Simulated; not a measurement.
Redistribution: Si3H8O2 + CH8O2Si2 → Si3H8O3 + CH8OSi2

Species: Si3H8O2 `O[SiH]([SiH3])O[SiH3]`, singlet; CH8O2Si2 `C[SiH](O)O[SiH3]`, singlet; Si3H8O3 `O[Si](O)([SiH3])O[SiH3]`, singlet; CH8OSi2 `C[SiH2]O[SiH3]`, singlet. The partners trade H for OH; both sit on Si, so the bond types are kept.

Shapes, held fixed at every level: PBE0-D4/def2-TZVP. Flexible molecules stand in one conformer, not always the lowest. Programs: an electronic-structure code. Electronic energies: no zero-point or thermal term.

| level | kind | ΔE (kJ/mol) | less CCSD(T)/CBS estimate |
| --- | --- | --- | --- |
| PBE-D4/def2-TZVPP | GGA | -5.8 | +1.4 |
| r2SCAN-D4/def2-TZVPP | meta-GGA | -6.9 | +0.3 |
| B2PLYP/def2-TZVPP | double hybrid | -7.9 | -0.7 |
| MP2/def2-TZVPP | perturbation theory | -7.4 | -0.2 |
| CCSD(T)/def2-TZVPP | coupled cluster or CI | -7.7 | -0.5 |
| CCSD/def2-TZVPP | coupled cluster or CI | -8.3 | -1.1 |
| CCSD(T)/CBS estimate | coupled cluster or CI | -7.2 | 0.0 |

The highest level, CCSD(T)/CBS estimate, gives ΔE = -7.2 kJ/mol; the levels span -8.3 to -5.8. The column of differences is taken from that level and isn't an error. No measured value is set beside it here. The CBS estimate extrapolates MP2 from def2-TZVPP and def2-QZVPP and adds CCSD(T) − MP2 in the triple-zeta set, cores frozen.

Timing: 18 of the runs behind this (inputs of 12 to 14 atoms) took 1.9 s to 6.1 min of wall time each (median 7.3 s), on 2 threads of AMD EPYC 7R13 (where recorded), plus one NVIDIA H100 GPU for 11 of the runs. Some hosts and some GPUs were shared, and the program was a development build.
